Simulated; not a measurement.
Valence configurations of the nobelium ion No+ (all share [Rn]). Method: scalar-relativistic Kohn-Sham, PBE, spin-unpolarised, spherical densities, point nucleus; computed with a radial shooting solver on a logarithmic mesh with Libxc functionals. Energies are relative to 5f14 7s1; eigenvalues in eV.

[
 {"valence": "5f14 7s1", "E (eV)": "0.000", "e(5f)": "-12.803", "e(6d)": "-", "e(7p)": "-", "e(7s)": "-9.793"},
 {"valence": "5f13 6d1 7s1", "E (eV)": "8.670", "e(5f)": "-17.855", "e(6d)": "-7.432", "e(7p)": "-", "e(7s)": "-10.802"},
 {"valence": "5f14 7s0.5 7p0.5", "E (eV)": "2.341", "e(5f)": "-13.782", "e(6d)": "-", "e(7p)": "-5.655", "e(7s)": "-10.397"},
 {"valence": "5f12.5 6d1 7s1.5", "E (eV)": "12.840", "e(5f)": "-20.994", "e(6d)": "-8.464", "e(7p)": "-", "e(7s)": "-11.481"},
 {"valence": "5f13 7s2", "E (eV)": "5.393", "e(5f)": "-19.085", "e(6d)": "-", "e(7p)": "-", "e(7s)": "-11.333"},
 {"valence": "5f12.5 7s2 7p0.5", "E (eV)": "12.860", "e(5f)": "-23.353", "e(6d)": "-", "e(7p)": "-6.733", "e(7s)": "-12.635"},
 {"valence": "5f14 6d1", "E (eV)": "3.843", "e(5f)": "-12.075", "e(6d)": "-5.608", "e(7p)": "-", "e(7s)": "-"},
 {"valence": "5f14 6d0.5 7p0.5", "E (eV)": "4.207", "e(5f)": "-13.353", "e(6d)": "-6.457", "e(7p)": "-5.574", "e(7s)": "-"},
 {"valence": "5f13 6d2", "E (eV)": "12.109", "e(5f)": "-16.821", "e(6d)": "-6.847", "e(7p)": "-", "e(7s)": "-"},
 {"valence": "5f14 6d0.5 7s0.5", "E (eV)": "1.912", "e(5f)": "-12.411", "e(6d)": "-5.776", "e(7p)": "-", "e(7s)": "-9.626"}
]

NIST lists [Rn] 5f14 7s1 as the ground configuration; this level of theory agrees among the configurations tried. The energies are those of spherical spin-averaged densities, not of single terms.

Run times: 10 timed runs behind this took 0.27 to 0.3 s of wall time each (median 0.29 s), on one thread (processor not recorded).
